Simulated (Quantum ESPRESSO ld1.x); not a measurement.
Cf IV, configuration [Rn] 5f9 (the NIST ground configuration). Calculated with ld1.x of Quantum ESPRESSO 7.5: scalar-relativistic Kohn-Sham, LDA (Slater exchange, Perdew-Zunger correlation), spin-polarised, spherical densities, point nucleus; open shells are filled with parallel spins first.

Normalised radial functions P(r) = r R(r), r in bohr:

```
   r/bohr * 5d up (the largest magnitude, 1.32, reaches the edge; | marks zero)
 0.001902                             *
 0.002214                             *
 0.002557                             *
 0.002953                             *
 0.003438                             *
  0.00397                             *
 0.004585                             *
 0.005295                             *
 0.006164                             *
 0.007119                             *
 0.008222                             *
 0.009495                             *
  0.01105                             *
  0.01277                             |*
  0.01474                             |*
  0.01703                             |*
  0.01982                             | *
  0.02289                             | *
  0.02644                             |  *
  0.03078                             |   *
  0.03554                             |    *
  0.04105                             |     *
  0.04741                             |       *
  0.05519                             |        *
  0.06374                             |         *
  0.07361                             |          *
  0.08501                             |          *
  0.09897                             |         *
   0.1143                             |      *
    0.132                             |  *
   0.1537                          *  |
   0.1775                     *       |
    0.205                *            |
   0.2367              *              |
   0.2756              *              |
   0.3182                   *         |
   0.3675                          *  |
   0.4244                             |     *
   0.4941                             |               *
   0.5707                             |                      *
    0.659                             |                          *
   0.7611                             |                          *
   0.8861                             |                      *
    1.023                             |                 *
    1.182                             |            *
    1.376                             |       *
    1.589                             |   *
    1.835                             | *
    2.119                             |*
    2.467                             *
    2.849                             *
     3.29                             *
      3.8                             *
    4.424                             *
    5.109                             *
```

5d up: eigenvalue -157.56 eV, 2 radial nodes at r = 0.143, 0.386 bohr, <r> = 0.772 bohr, 90 % of the charge inside 1.12 bohr.

Cost: the run behind this took 1.1 s (wall time) on one thread (processor not recorded).
